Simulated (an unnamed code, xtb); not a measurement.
# Isomers of CH3BeBrSi in order of energy

6 gas-phase structures of CH3BeBrSi, found in a search over its isomers (lower ones may exist). Each was relaxed with GFN2-xTB:

A. a singlet given by its coordinates
B. `C[Si][Be][Br]`, a singlet
C. `C=[SiH][Be][Br]`, a singlet
D. `[SiH2]=[CH][Be][Br]`, a singlet
E. `[BeH]/[CH]=[SiH]/Br`, a singlet
F. a singlet given by its coordinates

F (Å):

```xyz
7

C     0.0351    0.4373   -1.0608
Be    0.1095   -1.2343   -0.3468
Br   -0.4767   -0.6945    1.6949
Si   -1.2988    1.0882    0.0466
H     0.9996    0.8465   -0.7373
H     0.3638   -2.4544   -0.6763
H    -0.0764    0.7305   -2.1049
```

Close contacts (Å): C1–Be2 1.82, C1–Si4 1.85, Be2–Br3 2.19, Br3–Si4 2.56, C1–H5 1.10, C1–H7 1.09, Be2–H6 1.29.

A (Å):

```yaml
atoms:
  - { symbol: C, position_ang: [-0.7696, 0.4733, 1.4492] }
  - { symbol: Be, position_ang: [-1.7875, -0.1130, 0.1637] }
  - { symbol: Br, position_ang: [-3.3488, -0.7149, -0.9341] }
  - { symbol: Si, position_ang: [0.3710, 0.1424, -0.0083] }
  - { symbol: H, position_ang: [1.7685, 0.4621, 0.3394] }
  - { symbol: H, position_ang: [-0.7774, 1.5111, 1.7703] }
  - { symbol: H, position_ang: [-0.5402, -0.1264, 2.3256] }
```

Close contacts (Å): C1–Be2 1.74, C1–Si4 1.88, Be2–Br3 2.00, Be2–Si4 2.18, C1–H6 1.09, C1–H7 1.09, Si4–H5 1.48.

Q: Which do you expect lowest at r2SCAN-D4/def2-SVP, and how would the others follow?

A: Calculated order at r2SCAN-D4/def2-SVP: D (0.0), C (6.8), F (17.4), E (24.0), A (27.4), B (29.0) kcal/mol.

Energies above the lowest of each column, in kcal/mol; the last columns are at PBE0-D3(BJ)/def2-SVP geometries and were run for some of them only (a dash: not run or not comparable):

```tsv
structure	GFN2-xTB	HF/STO-3G	r2SCAN-D4/def2-SVP	PBE0-D3(BJ)/def2-SVP	CCSD(T)/def2-TZVP
D	11.0	16.7	0.0	0.0	0.0
C	19.6	16.7	6.8	6.7	6.3
F	0.0	0.0	17.4	10.8	12.4
E	20.2	53.7	24.0	–	–
A	14.0	18.0	27.4	–	–
B	20.9	10.5	29.0	–	–
```

CCSD(T)/def2-TZVP puts D lowest of those it was run on; GFN2-xTB picks F, HF/STO-3G picks F. Some further structures that were screened fall inside this span and aren't listed. Frequencies (PBE0-D3(BJ)/def2-SVP) were run for C, D, F alone.

Over these structures GFN2-xTB departs from r2SCAN-D4/def2-SVP by 10.0 kcal/mol on average once a common shift is removed. The r2SCAN-D4/def2-SVP energy: about 1.6 s on a shared host (unnamed code).

Hardware for the timed runs behind this: 2 threads of Arm Neoverse V1. The machines were shared, and the unnamed code was a development build.
